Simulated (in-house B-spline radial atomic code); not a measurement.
The outermost shell (largest non-relativistic mean radius) with and without relativity; Dirac values are averaged over j. Computed with a radial B-spline atomic code at the basis-set limit: non-relativistic Hartree-Fock and Dirac-Hartree-Fock, averages of the configuration (point nuclei without relativity, finite nuclei with it).

For ions that NIST doesn't list, the configuration is carried over from the isoelectronic series.

```tsv
ion	configuration	outermost shell	radius non-relativistic (bohr)	radius Dirac (bohr)	radius change (%)	level non-relativistic (eV)	level Dirac (eV)
N4+	[He] 2s1	2s	1.0525	1.0517	-0.074735	-97.712	-97.777
P4+	[Ne] 3s1	3s	1.6174	1.6133	-0.25105	-64.457	-64.613
As4+	[Ar] 3d10 4s1	?	?	?	?	?	?
Sb4+	[Kr] 4d10 5s1	5s	2.0635	1.9941	-3.3615	-51.690	-53.587
Bi4+	[Xe] 4f14 5d10 6s1	?	?	?	?	?	?
Mc4+	[Rn] 5f14 6d10 7s1	7s	2.4617	1.924	-21.84	-43.788	-58.832
```

Fill in the row of As4+.

outermost shell: 4s; radius non-relativistic (bohr): 1.7356; radius Dirac (bohr): 1.7111; radius change (%): -1.4119; level non-relativistic (eV): -60.913; level Dirac (eV): -61.803.

Fill in the row of Bi4+.

outermost shell: 6s; radius non-relativistic (bohr): 2.2112; radius Dirac (bohr): 1.991; radius change (%): -9.9565; level non-relativistic (eV): -48.544; level Dirac (eV): -54.524.

Timing: 12 timed runs behind this needed 0.02 to 2.7 s of wall time each (median 0.24 s), on one thread (processor not recorded).
